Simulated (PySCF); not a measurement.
**C₆ coefficients of unlike pairs at UHF**

Calculated with PySCF 2.14 from the dipole response of each species, C₆(A,B) = (3/π) ∫ α_A(iu) α_B(iu) du, in atomic units, from isotropic polarisabilities. For ions this is the dispersion term alone; charge-induced terms of lower order in 1/R come first.

| species | configuration | basis | relativity | α (bohr³) | C₆ (like pair) |
| --- | --- | --- | --- | --- | --- |
| Os³⁺ | [Xe] 4f14 5d5 (6S) | aug-cc-pVQZ-PP with ECP60MDF (7s7p6d4f3g2h) | core potential | 6.568 | 35.28 |
| Tl | [Xe] 4f14 5d10 6s2 6p1 (2P) | aug-cc-pwCVTZ-DK3 with one added diffuse shell each of s, d, f type (12s10p9d6f1g) | spin-free X2C | 77.76 | 848.3 |
| Rn | [Rn] (1S) | def2-QZVPPD with the def2 core potential (60 electrons) (8s7p5d4f1g) | core potential | 32.85 | 400.8 |
| Co⁺ | [Ar] 3d8 (3F) | x2c-TZVPPall with one added diffuse shell each of s, p, d, f type (7s6p5d3f1g) | spin-free X2C | 6.719 | 22.81 |

Task: Estimate C₆ for Co⁺ with Tl.

Result: The integral gives 122.1. The combination rule 2 C_A C_B / (C_A α_B/α_A + C_B α_A/α_B) gives 114.7 and the geometric mean 139.1.

No spin-orbit coupling is included.

The other pairs:

```tsv
pair	C₆
Tl, Os³⁺	139.1
Rn, Os³⁺	111.7
Co⁺, Rn	93.30
Rn, Tl	546.9
Co⁺, Os³⁺	28.05
```
